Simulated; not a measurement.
The numbers below are computed, except where a source is named.
Bk3+, 94 electrons, occupied as [Rn] 5f8. Code: a radial shooting solver on a logarithmic mesh with Libxc functionals. Model: scalar-relativistic Kohn-Sham, XLYP, spin-unpolarised, spherical densities, point nucleus.

Radial electron density D(r) = 4 pi r^2 rho(r):

r (bohr)  D(r) (e/bohr)
0.002581          82.71
0.00347           105.1
0.004629          125.5
0.006223          139.7
0.0083            142.3
0.01116           133.9
0.01488           124.6
0.02001           132.0
0.02669           162.3
0.03588           191.8
0.04786           183.3
0.06434           155.1
0.08582           167.9
0.1154            187.5
0.1551            141.7
0.2069            121.0
0.2782            138.4
0.371             91.33
0.4988            49.89
0.6653            44.88
0.8945            29.60
1.193             17.33
1.604             9.645
2.139             3.477
2.876            0.6078
3.836           0.04979
5.158          0.001274

D(r) has 4 maxima, at r = 0.00766, 0.0392, 0.110, 0.267 bohr, and minima at 0.0159, 0.0691, 0.193 bohr, inside which lie 1.83, 10.77, 30.17 electrons.

The calculation behind this needed 0.2 s of wall time on one thread (processor not recorded).
